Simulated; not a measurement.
Species: the curium ion Cm4+. Configuration: [Rn] 5f6. All-electron calculation, Dirac Kohn-Sham, OLYP, spin-unpolarised, spherical densities, point nucleus; open shells fill j = l - 1/2 first. Program: a radial shooting solver on a logarithmic mesh with Libxc functionals.

Normalised radial functions P(r) = r R(r) (large component), r in bohr:

r,5p3/2,6s1/2
0.0005226,0.0011,0.0536
0.0007027,0.0019,0.0647
0.0009372,0.0032,0.0771
0.00126,0.0055,0.0914
0.001681,0.0093,0.1063
0.002259,0.0157,0.1215
0.003014,0.0259,0.1345
0.004052,0.0428,0.1428
0.005404,0.0686,0.1417
0.007265,0.1087,0.1251
0.00969,0.1646,0.0878
0.01303,0.2405,0.0236
0.01738,0.3260,-0.0612
0.02336,0.4033,-0.1532
0.03141,0.4236,-0.2107
0.04189,0.3263,-0.1822
0.05632,0.0608,-0.0337
0.07512,-0.3077,0.1785
0.101,-0.5764,0.2992
0.1347,-0.4292,0.1456
0.1811,0.2027,-0.2315
0.2416,0.7867,-0.4103
0.3248,0.5974,-0.0527
0.4332,-0.3959,0.4952
0.5824,-1.3117,0.4812
0.7768,-1.3270,-0.2436
1.044,-0.7260,-0.9527
1.404,-0.2241,-0.9936
1.873,-0.0388,-0.5773
2.518,-0.0029,-0.1878
3.358,-0.0001,-0.0352
4.515,0.0000,-0.0028

5p3/2: eigenvalue -269.72 eV, 3 radial nodes at r = 0.0593, 0.167, 0.391 bohr, <r> = 0.714 bohr, 90 % of the charge inside 1.01 bohr. 6s1/2: eigenvalue -94.510 eV, 5 radial nodes at r = 0.0142, 0.0591, 0.152, 0.333, 0.716 bohr, <r> = 1.32 bohr, 90 % of the charge inside 1.87 bohr.

Timing: the run behind this took 0.21 s on one thread (processor not recorded).
